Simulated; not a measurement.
A set of 12 reactions (group exchange), with CCSD(T)/CBS values in kJ/mol:

```tsv
reaction	ΔE
`OCCBF` + CH₄ → `CBCCO` + H–F	148.2
`F[CH]([SiH3])[GeH3]` + `BS[SiH3]` → `[SiH3]BS[SiH3]` + `F[CH2][GeH3]`	-1.3
`[F][AlH][CH2]S` + `C=CCC[SiH3]` → `[F][AlH][CH2][SiH3]` + `C=CCCS`	-31.3
`CC(=O)[Te][SiH3]` + `OB(O)Cl` → `OB(O)[Te][SiH3]` + `CC(=O)Cl`	48.8
`CCCCOC` + `[SiH3]Cl` → `CCC[SiH2]Cl` + `COC`	-29.5
`C[Si](O)(F)[SiH3]` + `C=CI` → `C=C[Si](C)(O)F` + `[SiH3]I`	-148.2
`F[Si](F)(Cl)[SiH](Cl)Cl` + `O[SiH2]F` → `O[SiH](F)[SiH](Cl)Cl` + `F[SiH](F)Cl`	-4.3
`N[B]([GeH3])CF` + `CSS[SiH3]` → `N[B]([SiH3])[GeH3]` + `CSSCF`	90.3
`C[O][W](=[O])([F])=[S]` + `N=CC=O` → `CC(=N)C=O` + `[O]=[W]([OH])([F])=[S]`	-66.2
`[SiH3][CH]1[AlH][SiH2]1` + CH₄ → `C[CH]1[AlH][SiH2]1` + SiH₄	115.0
`[F][SbH][SeH]` + `CNCOC` → `C[O][SbH][F]` + `CNC[SeH]`	39.5
`C[O][GeH]([F])[O]C` + `C#N` → `C[O][GeH]([F])[C]#N` + CH₃OH	37.5
```

Program: an electronic-structure code. Geometries: PBE0-D4/def2-TZVP. ΔE: electronic, gas phase. CCSD(T)/CBS is the MP2 limit (def2-TZVPP, def2-QZVPP) plus CCSD(T) − MP2 in def2-TZVPP, frozen cores. This one scheme is used for every species. Functionals use def2-TZVPP. B3LYP here is the variant with VWN-RPA as its local correlation; programs differ in this. def2 core potentials past Kr. For Ge, I, Sb, Se, Te, W outer-core shells are correlated without core-valence functions, which leaves a few kJ/mol of doubt a bond. Scalar relativity is left out up to krypton. Each species was taken in one conformer, which may not be the lowest. Close contacts that the SMILES don't draw, and that count in the energies: H···Al 1.90 Å in `[SiH3][CH]1[AlH][SiH2]1`.

Give the mean, mean absolute and largest difference (level minus CCSD(T)/CBS, kJ/mol) for: PBE-D4, r2SCAN-D4, B3LYP-D4, ωB97M-V, B2PLYP, PBE, PBE0, B3LYP, HF/def2-TZVPP, MP2/def2-TZVPP, SCS-MP2/def2-TZVPP, CCSD(T)/def2-TZVPP, HF/def2-QZVPP, MP2/CBS(def2). (Best estimate.)

The calculation gave: 
```csv
level,mean,mean absolute,largest
PBE-D4,-0.3,5.8,19.7
r2SCAN-D4,1.2,3.8,9.3
B3LYP-D4,1.7,4.6,10.4
ωB97M-V,0.4,2.8,7.3
B2PLYP,0.7,3.1,12.6
PBE,-0.9,6.7,20.1
PBE0,-0.9,4.9,12.8
B3LYP,0.8,6.0,-17.2
HF/def2-TZVPP,1.8,10.3,-29.0
MP2/def2-TZVPP,-0.6,2.6,-6.8
SCS-MP2/def2-TZVPP,0.1,3.6,-8.6
CCSD(T)/def2-TZVPP,0.0,2.4,5.2
HF/def2-QZVPP,1.8,10.2,-28.3
MP2/CBS(def2),-0.6,3.7,-8.4
```

The largest T1 diagnostic in the set is 0.023, for `[O]=[W]([OH])([F])=[S]` (customary mark 0.02).

CCSD(T)/CBS is a level of theory with its own doubt, and the functionals carry their triple-zeta basis error, so these figures describe this set and don't rank the functionals.

Wall times of runs on species here (2 to 18 atoms): PBE-D4/def2-TZVPP single point (47 runs), 0.2 to 8.5 s each on 2 to 4 threads, plus one NVIDIA H100 GPU for 4 of the runs; r2SCAN-D4/def2-TZVPP single point (47 runs), 0.5 to 17 s each on 2 to 4 threads, plus one NVIDIA H100 GPU for 4 of the runs; MP2/def2-QZVPP single point (40 runs), 3 to 43 s each on 2 to 4 threads, plus one NVIDIA H100 GPU for 3 of the runs; PBE0-D4/def2-TZVP vibrational analysis (32 runs), 1.2 s to 4.3 min each on 2 to 4 threads. They ran on various AMD EPYC, Arm Neoverse and Intel Xeon processors (where recorded). Some hosts and some GPUs were shared, so the times are rough. The program was a development build.
